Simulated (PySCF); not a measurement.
**Telling isomers of C4H7N3 apart by NMR**

[PySCF: shielding tensors at PBE0/pcSseg-1 (GIAO); B3LYP/pcJ-1 coupling constants (spin–dipole term left out of most H,H and C,H couplings); structure optimised with GFN2-xTB; non-relativistic Hamiltonian; one averaged value for each set of equivalent atoms; single conformer; in vacuum]

References, each an isolated molecule treated in the same way: 1H, 13C vs TMS. Multiplet labels drop J under 1 Hz and among equivalent protons, and merge close values. Unscaled 3J(H,H) run several per cent high. Where no couplings were computed, multiplicities follow the n + 1 count of equivalent neighbours, and m marks all less simple cases (inequivalent or close neighbours, rings, F or P nearby). Shifts are as computed. Against solution values, carbons near 30 ppm lie about +3 ppm off and those near 130 ppm about +5 ppm. Of 1211 compounds with measured shifts, 218 miss one by over three times the rms of a fit or turn the order of signals round; such compounds aren't used in these exercises. OH and NH positions are gas-phase values without hydrogen bonding to other molecules.

(1) Tabulate the signals of `CCc1cn[nH]n1`, `CCn1cnnc1`, `CCn1nccn1`, `Cc1nncn1C`, `Cc1cnn(C)n1`, `CCn1ccnn1` and their relative energies.

(2) What is the quickest way to tell CCc1cn[nH]n1 from Cc1cnn(C)n1?

(3) What is the quickest way to tell Cc1cnn(C)n1 from CCn1ccnn1?

(4) What is the quickest way to tell CCn1nccn1 from CCn1ccnn1?

Answers

(1) 
```json
{"SMILES": "CCc1cn[nH]n1", "carbon types": "1×C 1×CH 1×CH2 1×CH3", "δC": "155.3, 137.0, 23.6, 20.4", "δH": "10.75 (br s, 1H), 7.59 (s, 1H), 2.85 (q, 2H), 1.26 (t, 3H)", "E rel. (kcal/mol)": "5.2"}
{"SMILES": "CCn1cnnc1", "carbon types": "2×CH 1×CH2 1×CH3", "δC": "145.1, 41.9, 22.2", "δH": "7.84 (s, 2H), 4.06 (q, 2H), 1.42 (t, 3H)", "E rel. (kcal/mol)": "4.4"}
{"SMILES": "CCn1nccn1", "carbon types": "2×CH 1×CH2 1×CH3", "δC": "138.5, 51.7, 19.5", "δH": "7.64 (s, 2H), 4.53 (q, 2H), 1.47 (t, 3H)", "E rel. (kcal/mol)": "6.6"}
{"SMILES": "Cc1nncn1C", "carbon types": "1×C 1×CH 2×CH3", "δC": "153.2, 147.2, 31.1, 12.6", "δH": "7.65 (s, 1H), 3.63 (s, 3H), 2.51 (s, 3H)", "E rel. (kcal/mol)": "0.0"}
{"SMILES": "Cc1cnn(C)n1", "carbon types": "1×C 1×CH 2×CH3", "δC": "147.3, 139.0, 41.3, 12.8", "δH": "7.49 (s, 1H), 4.18 (s, 3H), 2.46 (s, 3H)", "E rel. (kcal/mol)": "4.4"}
{"SMILES": "CCn1ccnn1", "carbon types": "2×CH 1×CH2 1×CH3", "δC": "138.7, 127.8, 46.5, 20.8", "δH": "7.81 (m, 1H), 7.54 (m, 1H), 4.54 (q, 2H), 1.47 (t, 3H)", "E rel. (kcal/mol)": "12.7"}
```

Energies are electronic energies at PBE0/pcSseg-1 on these geometries, without zero-point or thermal terms, each for the one conformer computed, which needn't be the lowest.

(2) Both give the same number of carbon signals, but DEPT or the intensities differ. The first has an sp3 CH2 on an aromatic ring at 23.6 ppm, the second a methyl carbon bonded to N (CH3) at 41.3 ppm. Their most deshielded carbons lie at 155.3 and 147.3 ppm.

(3) Both give the same number of carbon signals, but DEPT or the intensities differ. The first has a substituted aromatic carbon next to a ring nitrogen (C) at 147.3 ppm, the second an sp3 CH2 bonded to N at 46.5 ppm. Their most deshielded carbons lie at 147.3 and 138.7 ppm.

(4) Count the carbon signals: 3 against 4. The first has an sp3 CH2 bonded to N at 51.7 ppm, the second an aromatic CH next to a ring nitrogen at 127.8 ppm. Their most deshielded carbons lie at 138.5 and 138.7 ppm.

Wall-clock times with 14 atoms in the input: PBE0/pcSseg-1 NMR shielding (6 runs), 15 to 47 s each; B3LYP/pcJ-1 indirect spin-spin coupling (4 runs), 59 s to 2.3 min each. They ran on one thread of Arm Neoverse V1 or Intel Xeon Platinum 8488C (where recorded). The times give a sense of scale, and aren't a controlled comparison. Some hosts were shared, so the times are rough.
